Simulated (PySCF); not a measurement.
# Po (polonium, neutral) across methods

[Xe] 4f14 5d10 6s2 6p4, high-spin 3P determinant. All numbers are calculated (PySCF 2.14, the spin-free X2C one-electron Hamiltonian (Gaussian nucleus), in x2c-TZVPPall (11s7p6d3f, 83 functions)).

| method | E (hartree) | mean ε 6s β (eV) | mean ε 6p α (eV) | mean ε 6p β (eV) | Σ⟨r²⟩ (bohr²) | ⟨S²⟩ |
| --- | --- | --- | --- | --- | --- | --- |
| PBE | -22197.87 | -16.023 | -6.083 | -4.915 | 75.43 | 2.002 |
| r2SCAN | -22197.79 | -16.225 | -6.489 | -5.153 | 75.26 | 2.005 |
| PBE0 | -22197.57 | -17.290 | -7.193 | -5.896 | 75.19 | 2.003 |
| revPBE | -22198.44 | -15.901 | -6.045 | -4.857 | 75.34 | 2.003 |
| UHF | -22191.52849 | -19.920 | -9.774 | -7.944 | 75.76 | 2.010 |
| wB97M-V | -22196.47 | -19.675 | -9.194 | -7.945 | 75.36 | 2.003 |
| r2SCANh | -22197.68 | -16.719 | -6.884 | -5.517 | 75.21 | 2.005 |

Question: Estimate the same row for LDA.

Answer: E (hartree) = -22184.68; mean ε 6s β (eV) = -16.451; mean ε 6p α (eV) = -6.208; mean ε 6p β (eV) = -5.108; Σ⟨r²⟩ (bohr²) = 75.36; ⟨S²⟩ = 2.001.

Spin-orbit coupling is strong in this species (close to jj coupling), so the high-spin LS determinant is a model state, not a physical level.
